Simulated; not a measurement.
[Re(1,2-C2B9H11)(CO)3]- (C₅H₁₁B₉O₃Re⁻). The state is a singlet with charge -1. Geometry PBE-D4/def2-SVP.

```xyz
29

B     0.0863    0.6465    1.3616
B    -0.5000   -2.1704    1.0167
B    -1.1135   -0.6407    1.6937
B    -1.7312   -1.2445    0.1509
B     1.0807   -1.8215    0.2544
B    -0.3831   -1.9526   -0.7479
B     1.4886   -0.0984    0.4982
B     0.8171   -0.6658   -1.0807
B     0.6261   -1.0048    1.7748
C    -0.8514   -0.3383   -1.0221
C    -1.2634    0.4019    0.3554
C    -0.8798    2.7291   -1.7228
C     1.6979    1.9732   -2.1336
C     1.0238    3.2022    0.1594
O    -1.7322    3.3146   -2.2873
O     2.5190    2.1135   -2.9606
O     1.4196    4.1178    0.7783
Re    0.3949    1.6445   -0.7654
H    -1.4843   -0.1640   -1.9022
H     0.0599    1.5200    2.2027
H    -0.7956   -3.2420    1.5040
H    -1.8977   -0.5279    2.6104
H    -2.8961   -1.4845   -0.0688
H     1.9440   -2.6738    0.1858
H    -2.1554    1.0419    0.3419
H    -0.6411   -2.7847   -1.5899
H     2.6558    0.1744    0.7008
H     1.3628   -0.8207   -2.1529
H     1.1487   -1.2450    2.8450
```

In the def2 sets Re takes a core potential; there is no spin–orbit coupling. Single mean-field runs in def2-TZVP are fitted with def2-universal-jkfit. Another isomer (singlet) lies 0.71 eV lower at PBE0-D4/def2-TZVP; other spin states weren't run for this one.

Estimate the orbital energies around the gap (eV) with HF/def2-TZVP, PBE-D4/def2-SVP, PBE-D4/def2-TZVP, r2SCAN-D4/def2-TZVP, PBE0-D4/def2-TZVP.


| orbital | HF/def2-TZVP | PBE-D4/def2-SVP | PBE-D4/def2-TZVP | r2SCAN-D4/def2-TZVP | PBE0-D4/def2-TZVP |
| --- | --- | --- | --- | --- | --- |
| HOMO−9 | -8.59 | -4.58 | -4.72 | -4.97 | -5.88 |
| HOMO−8 | -8.51 | -4.09 | -4.25 | -4.53 | -5.50 |
| HOMO−7 | -8.20 | -3.92 | -4.07 | -4.33 | -5.27 |
| HOMO−6 | -7.96 | -3.87 | -4.03 | -4.26 | -5.19 |
| HOMO−5 | -7.83 | -3.82 | -3.98 | -4.25 | -5.16 |
| HOMO−4 | -7.20 | -3.73 | -3.89 | -4.17 | -5.07 |
| HOMO−3 | -6.96 | -3.49 | -3.65 | -3.88 | -4.73 |
| HOMO−2 | -6.21 | -2.69 | -2.79 | -3.00 | -3.83 |
| HOMO−1 | -5.53 | -2.28 | -2.40 | -2.59 | -3.39 |
| HOMO | -5.21 | -2.27 | -2.40 | -2.57 | -3.34 |
| LUMO | 5.06 | 1.51 | 1.35 | 1.51 | 2.22 |
| LUMO+1 | 5.67 | 1.55 | 1.39 | 1.53 | 2.22 |
| LUMO+2 | 5.79 | 2.26 | 2.11 | 2.33 | 3.02 |
| LUMO+3 | 5.92 | 2.56 | 2.33 | 2.61 | 3.11 |
| LUMO+4 | 5.96 | 2.60 | 2.39 | 2.67 | 3.36 |
| LUMO+5 | 6.14 | 2.76 | 2.46 | 2.83 | 3.40 |

Timing: 5 timed runs behind this (inputs of 29 atoms) needed 2.7 to 5.5 s of wall time each (median 4.8 s), on one NVIDIA H100 GPU, with 2 threads of AMD EPYC 7R13. Among them: PBE-D4/def2-SVP single point, 4 s; PBE0-D4/def2-TZVP single point, 4.8 s; PBE-D4/def2-TZVP single point, 5.5 s; r2SCAN-D4/def2-TZVP single point, 5.5 s. Launch command: `dft run in.yaml --threads 2 --pin off --events-out ev --progress --plain --max-ram 22528MiB --backend cuda --devices 0, --max-vram 18GiB`. The times give a sense of scale, and aren't a controlled comparison. The hosts and some GPUs were shared with other jobs. The program was a development build.
